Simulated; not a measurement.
Coulomb parameter of the 5f shell of neutral nobelium in the model configuration [Rn] 5f12.5 7s2 7p1.5, as a second difference U = [E(n + 0.5) + E(n - 0.5) - 2 E(n)] / (0.5)^2 with all orbitals relaxed. "Bare": the charge of the atom changes with n. "Screened": the 7p shell takes up the change at fixed total charge, which measures U(5f,5f) + U(7p,7p) - 2 U(5f,7p). Calculated with a radial shooting solver on a logarithmic mesh with Libxc functionals: scalar-relativistic Kohn-Sham, PBEsol, spin-unpolarised, spherical densities, finite nucleus; Fermi nuclear charge, rms radius 5.9 fm (estimated from 0.836 A^(1/3) + 0.57 fm).

case,configuration,E - E(n) (eV)
start,[Rn] 5f12.5 7s2 7p1.5,0.000
bare +0.5,[Rn] 5f13 7s2 7p1.5,-7.386
bare -0.5,[Rn] 5f12 7s2 7p1.5,10.647
screened +0.5,[Rn] 5f13 7s2 7p1,-6.861
screened -0.5,[Rn] 5f12 7s2 7p2,8.675

U(bare) = 13.042 eV, U(screened by 7p) = 7.254 eV, against the Slater integral F0(5f,5f) = 24.849 eV with frozen orbitals. The step up makes a negative ion, whose loosely bound charge lowers the bare value.

Timing: 5 timed runs behind this took 0.14 to 0.15 s of wall time each (median 0.14 s), on one thread (processor not recorded).
